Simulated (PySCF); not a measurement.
Ranking problems on computed properties.

Each SMILES stands for a single optimised conformer of the isolated species, non-relativistic unless stated; the electronic structure was computed with PySCF and density fitting.

Dipoles, sizes and rotational constants follow the conformer. The torsions of the flexible species, by atom-mapped SMILES:
- `[CH3:1][CH:2]([CH3:3])[NH2:4]`: H–N4–C2–C1 -179°, H–N4–C2–C1 -60°
- `[CH3:1][CH2:2][C:3](=[C:4]=[S:5])[SiH2:6][CH3:7]`: C1–C2–C3–C4 -4°, C2–C3–Si6–C7 179°
- `[CH2:1]=[CH:2][SiH2:3]/[CH:4]=[CH:5]\[S:6][CH3:7]`: C1–C2–Si3–C4 131°, C2–Si3–C4–C5 178°, C4–C5–S6–C7 180°
- `[CH3:1][C:2](=[S:3])[C@@H:4]1[CH2:5][CH2:6][SiH2:7]1`: C1–C2–C4–C5 -162°
- `[CH3:1][SiH2:2]/[CH:3]=[CH:4]/[C:5]([CH3:6])=[S:7]`: C1–Si2–C3–C4 -118°, C3–C4–C5–C6 -2°
- `[CH3:1][CH2:2][C:3]1=[CH:4][S:5][CH2:6][SiH2:7]1`: C1–C2–C3–C4 111°
- `[CH3:1][C:2]#[C:3][C@@:4]([SiH3:5])([C:6]#[N:7])[CH:8]=[O:9]`: C3–C4–C8–O9 -169°

The conformers of `C=C[Si@@H]1CCSC1` aren't listed.

Question: Rank by static isotropic polarisability, lowest first (PBE0/def2-SVPD at GFN2-xTB geometries).
A. `CC(=S)[C@@H]1CC[SiH2]1`
B. `CCC1=CSC[SiH2]1`
C. `C=C[SiH2]/C=C\SC`
D. `C[SiH2]/C=C/C(C)=S`
E. `CCC(=C=S)[SiH2]C`
F. `CC(C)N`

Answer: F (48.7 au), B (104.6 au), A (107.3 au), E (111.3 au), C (113.6 au), D (121.1 au).

Question: Give the two extremes of that set as polarisability volumes in Å³.

Answer: `CC(C)N`: 7.21 Å³; `C[SiH2]/C=C/C(C)=S`: 17.94 Å³.

Question: Rank by electronic spatial extent ⟨r²⟩ about the centre of nuclear charge, lowest first (PBE0/def2-SVPD at GFN2-xTB geometries).
A. `CCC1=CSC[SiH2]1`
B. `[C@H]1(CC[SiH2]1)C(=S)C`
C. `[C@]([SiH3])(C#CC)(C#N)C=O`
D. `CCC(=C=S)[SiH2]C`
E. `CS/C=C\[SiH2]C=C`
F. `C[SiH2]/C=C/C(C)=S`

Answer: B (1195 bohr²), A (1257 bohr²), D (1441 bohr²), C (1592 bohr²), E (1875 bohr²), F (1890 bohr²).

Question: Give the two extremes of that set in Å².

Answer: `CC(=S)[C@@H]1CC[SiH2]1`: 335 Å²; `C[SiH2]/C=C/C(C)=S`: 529 Å².

Question: Rank by lowest singlet excitation, highest first (TDDFT PBE0/def2-SVPD at GFN2-xTB geometries).
A. `CC#C[C@@]([SiH3])(C#N)C=O`
B. `NC(C)C`
C. `S1C=C([SiH2]C1)CC`
D. `[SiH2](/C=C/C(C)=S)C`
E. `CCC(=C=S)[SiH2]C`

Answer: B (6.25 eV), C (4.66 eV), A (4.23 eV), E (2.59 eV), D (2.04 eV).

Question: Give the two extremes of that set as wavelengths.

Answer: `C[SiH2]/C=C/C(C)=S`: 607 nm; `CC(C)N`: 198 nm.

Question: Rank by HOMO–LUMO gap, highest first (PBE0/def2-SVPD at GFN2-xTB geometries).
A. `C[SiH2]/C=C/C(C)=S`
B. `CC#C[C@@]([SiH3])(C#N)C=O`
C. `CC(C)N`
D. `CCC1=CSC[SiH2]1`

Answer: C (7.59 eV), B (6.09 eV), D (5.72 eV), A (3.62 eV).

Question: By how much do the two ends of that ranking differ?

Answer: By 3.97 eV, between `CC(C)N` and `C[SiH2]/C=C/C(C)=S`.

Question: Rank by lowest triplet excitation (Tamm–Dancoff), highest first (TDA PBE0/def2-SVPD at GFN2-xTB geometries).
A. `CC(C)N`
B. `C=C[Si@@H]1CCSC1`
C. `C[SiH2]/C=C/C(C)=S`
D. `CCC1=CSC[SiH2]1`

Answer: A (5.97 eV), B (4.25 eV), D (3.43 eV), C (1.58 eV).

Question: By how much do the two ends of that ranking differ?

Answer: By 4.39 eV, between `CC(C)N` and `C[SiH2]/C=C/C(C)=S`.

Question: Rank by HOMO energy, highest first (PBE0/def2-SVPD at GFN2-xTB geometries).
A. `CC(N)C`
B. `C[SiH2]/C=C/C(C)=S`
C. `C1SC=C(CC)[SiH2]1`
D. `CC#C[C@@]([SiH3])(C#N)C=O`
E. `CCC(=C=S)[SiH2]C`
F. `C1C[SiH2][C@@H]1C(C)=S`

Answer: C (-5.94 eV), F (-6.06 eV), E (-6.26 eV), B (-6.39 eV), A (-6.86 eV), D (-7.77 eV).

Time and hardware: 8 timed runs behind this (TDDFT PBE0/def2-SVPD; inputs of 13 to 17 atoms) took 11 s to 1.9 min of wall time each (median 86 s), on one thread of Arm Neoverse N1 or Arm Neoverse V1 (where recorded). Some hosts were shared, so the times are rough.
